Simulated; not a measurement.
An input meant for GaP2⁻ (charge -1, singlet).

```yaml
crystal:
  periodic: [false, false, false]
  atoms:
    - {symbol: Ga, position_ang: [0.317246, -0.902320, 1.129597]}
    - {symbol: P, position_ang: [0.816124, 0.763773, -0.588842]}
    - {symbol: P, position_ang: [-1.133370, 0.138547, -0.540755]}
basis:
  gaussian: {orbitals: ANO-RCC-VTZP}
total_charge: -1
magnetization: {spin_polarized: true, initial_magnetization: 1}
hamiltonian: {xc: {name: RPBE}, dispersion: d3bjatm}
scf: {omitted_lower_state_checks: [starts]}
output: {forces: true}
```

```sh
$ dft run in.yaml --threads 4 --pin off --events-out ev --progress --plain --max-ram 3916MiB
```

It prints (some lines left out):

```
Error: a molecule whose nuclei and cores have a total charge of 61 cannot have a net charge of -1 together with 1 unpaired electrons
```

In this input the number of unpaired electrons doesn't fit the electron count. The input was rejected before any iteration.

The calculation behind this (3 atoms in its input) lasted 0.05 s of wall time on 4 threads of Intel Xeon at 2.6 GHz. The host was shared with other jobs. The program was a development build.
